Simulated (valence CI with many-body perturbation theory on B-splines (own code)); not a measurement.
Values are calculated unless marked as measured or tabulated.
From CI to CI+MBPT in Rn73+

Method: valence CI with perturbative core correlation (CI+MBPT): three valence electrons over a frozen Dirac-Fock core [Ne], a basis of 11 s, 11 p, 9 d, 7 f, 5 g, 2 h, 1 i functions for each j, with the one-electron correlation potential Σ1 (screened to all orders), the two-electron term Σ2, the three-electron term Σ3, Breit, model QED; selected single and double excitations, second order for the rest (own B-spline code, finite nucleus).

No measured spectrum was set against this ion. As an estimate, large intervals hold to a few tenths of a per cent, small ones and those within an open d or f shell to about a per cent.

Each rung adds one term. CI alone is the Dirac-Coulomb CI over the frozen core; QED comes last and gives the full result, which names the levels. Energies are above (3s^2 3p1/2) J=1/2 on the same rung, in eV.

Levels are named by their leading jj configuration (3d3/2^4 stands for four electrons in 3d with j = 3/2), which in mixed levels can hold well under half, so a name can repeat and another be missing. Letters in brackets count levels of one name in rising energy.

```csv
Level,CI alone,Σ1,Σ2,Σ3,Breit,QED,Full
(3s 3p1/2^2) J=1/2,216.5,-0.33,-0.10,+0.01,+7.50,-7.94,215.7
(3s^2 3p3/2) J=3/2,760.9,+0.29,+0.14,0.00,-8.59,+0.47,753.2
(3s 3p1/2 3p3/2) J=3/2 [a],938.9,-0.03,+0.35,+0.03,-1.42,-7.31,930.6
(3s 3p1/2 3p3/2) J=5/2,963.1,-0.03,+0.17,+0.02,-2.70,-7.33,953.2
(3s 3p1/2 3p3/2) J=3/2 [b],985.5,-0.03,0.00,+0.02,-3.80,-5.87,975.9
(3s 3p1/2 3p3/2) J=1/2,999.3,-0.03,-0.38,0.00,-1.27,-7.42,990.2
(3s^2 3d3/2) J=3/2,1050.9,-0.01,-0.64,-0.05,-7.79,-2.98,1039.4
(3s 3p1/2 3d3/2) J=3/2 [a],1192.3,-0.34,+0.10,+0.02,-0.53,-10.44,1181.1
(3s^2 3d5/2) J=5/2,1205.0,+0.23,-0.33,-0.05,-13.60,-1.01,1190.2
(3p1/2^2 3p3/2) J=3/2,1209.7,-0.34,-0.21,+0.01,+2.02,-12.77,1198.4
(3s 3p1/2 3d3/2) J=5/2,1221.1,-0.33,-0.06,-0.01,-3.64,-9.21,1207.8
(3s 3p1/2 3d3/2) J=1/2,1253.2,-0.33,-0.52,-0.03,-2.09,-9.20,1241.1
(3s 3p1/2 3d3/2) J=3/2 [b],1265.4,-0.33,-0.65,-0.06,-1.20,-10.28,1252.9
(3s 3p1/2 3d5/2) J=5/2 [a],1387.4,-0.09,-0.14,-0.04,-6.30,-8.79,1372.0
(3s 3p1/2 3d5/2) J=7/2,1407.8,-0.09,-0.28,-0.03,-7.90,-8.79,1390.7
(3s 3p1/2 3d5/2) J=5/2 [b],1419.0,-0.09,-0.30,-0.08,-7.01,-8.82,1402.7
(3s 3p1/2 3d5/2) J=3/2,1422.6,-0.10,-0.49,-0.05,-5.74,-9.00,1407.3
(3p1/2^2 3d3/2) J=3/2,1459.2,-0.65,-0.47,-0.01,+5.03,-17.05,1446.0
(3p1/2^2 3d5/2) J=5/2,1647.1,-0.42,-0.71,-0.04,+0.72,-16.66,1630.0
(3s 3p3/2^2) J=5/2,1714.0,+0.26,+0.34,+0.02,-10.66,-6.84,1697.1
(3s 3p3/2^2) J=1/2,1759.0,+0.27,+0.03,0.00,-9.48,-6.88,1743.0
(3s 3p3/2^2) J=3/2,1768.6,+0.27,-0.29,0.00,-10.14,-6.89,1751.5
(3p1/2 3p3/2^2) J=5/2,1947.9,-0.05,+0.16,+0.04,-7.28,-12.07,1928.7
(3p1/2 3p3/2^2) J=3/2,1955.7,-0.06,-0.19,+0.03,-4.07,-13.95,1937.4
(3p1/2 3p3/2^2) J=1/2,1975.0,-0.05,-0.04,+0.02,-6.47,-11.42,1957.0
(3s 3p3/2 3d3/2) J=3/2 [a],1981.4,-0.03,-0.12,-0.02,-10.54,-9.16,1961.6
(3s 3p3/2 3d3/2) J=1/2 [a],1983.9,-0.03,-0.09,-0.02,-8.27,-10.80,1964.7
(3s 3p3/2 3d3/2) J=7/2,1991.6,-0.03,-0.02,-0.04,-12.82,-8.66,1970.0
(3s 3p3/2 3d3/2) J=5/2 [a],1990.8,-0.03,-0.25,-0.01,-9.84,-10.39,1970.3
(3s 3p3/2 3d3/2) J=3/2 [b],2027.1,-0.03,-0.57,-0.04,-11.08,-8.99,2006.4
(3s 3p3/2 3d3/2) J=5/2 [b],2040.8,-0.03,-0.72,-0.04,-10.93,-9.48,2019.6
```

The middle columns are the shifts that each term adds.

Question: How does the ionisation energy move along the ladder, and which term matters most?

Answer: CI alone 9798.6, + Σ1 9799.9, + Σ2 9799.9, + Σ3 9799.8, + Breit 9782.3, + QED 9781.3 eV. The largest step is Breit, -17.5 eV. NIST lists 9780 ± 90 eV (theoretical).

Run time: the run behind this took 94 s of wall time on one thread of Arm Neoverse V1. The host was shared, so the time is rough.
